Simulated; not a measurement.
Species: the protactinium ion Pa+. Configuration: [Rn] 5f2 7s2.

All-electron calculation, non-relativistic Kohn-Sham, r2SCAN, spin-polarised, spherical densities, point nucleus; open shells are filled with parallel spins first (spin-orbit coupling, left out, can overturn this in heavy ions); meta-GGA in the generalised Kohn-Sham scheme; relativity is left out, which matters for an element this heavy. Program: a radial shooting solver on a logarithmic mesh with Libxc functionals.

Energy parts (eV):
part                       energy
total                  -680597.32
kinetic                 680458.93
electron-nucleus      -1613785.97
Hartree                 264370.24
exchange-correlation    -11640.51

Orbitals (lengths in bohr, moments of r in powers of bohr):
orbital  occ.  eigenvalue (eV)   <1/r>      <r>      <r^2>
1s up       1        -98299.56   90.43  0.01662  0.0003691
1s down     1        -98299.56   90.43  0.01662  0.0003691
2s up       1        -17041.49   21.44  0.06958   0.005672
2s down     1        -17041.50   21.44  0.06958   0.005672
2p up       3        -16473.68   21.47  0.05870   0.004168
2p down     3        -16473.68   21.47  0.05870   0.004168
3s up       1        -4291.090   8.442   0.1733    0.03422
3s down     1        -4290.730   8.443   0.1733    0.03422
3p up       3        -4014.916   8.397   0.1645    0.03126
3p down     3        -4014.593   8.398   0.1645    0.03126
3d up       5        -3499.794   8.338   0.1427    0.02370
3d down     5        -3499.573   8.339   0.1427    0.02370
4s up       1        -1086.134   3.816   0.3703     0.1542
4s down     1        -1086.081   3.816   0.3703     0.1542
4p up       3        -958.5192   3.734   0.3702     0.1552
4p down     3        -958.4506   3.733   0.3702     0.1552
4d up       5        -721.3743   3.575   0.3675     0.1550
4d down     5        -721.2594   3.575   0.3675     0.1550
4f up       7        -394.8910   3.329   0.3562     0.1483
4f down     7        -394.6487   3.329   0.3562     0.1482
5s up       1        -243.9328   1.746   0.7723     0.6652
5s down     1        -242.6907   1.750   0.7710     0.6629
5p up       3        -195.0502   1.656   0.8069     0.7294
5p down     3        -193.6865   1.661   0.8053     0.7266
5d up       5        -110.1216   1.456   0.9028     0.9243
5d down     5        -108.5196   1.460   0.9010     0.9209
5f up       2         -16.8028  0.9782    1.346      2.183
5f down     0         -15.1406  0.9693    1.367      2.270
6s up       1         -44.1864  0.7529    1.710      3.258
6s down     1         -43.0937  0.7438    1.727      3.321
6p up       3         -30.2913  0.6715    1.906      4.072
6p down     3         -29.4311  0.6623    1.927      4.164
7s up       1          -8.7892  0.2911    4.236      19.88
7s down     1          -8.6112  0.2858    4.309      20.56

The highest occupied level is 7s down at -8.611 eV. The configuration is held as typed, so some empty levels lie below it. The density falls to 0.001 e/bohr^3 at r = 5.37 bohr. Summed over all electrons, <r^2> = 96.41 bohr^2, which gives a Langevin (diamagnetic) susceptibility term of -76.4 x 10^-6 cm^3/mol. Virial ratio -V/T = 2.00020. The electron density at the nucleus is 5.437e+05 e/bohr^3.

The run behind this took 0.24 s of wall time on one thread (processor not recorded).
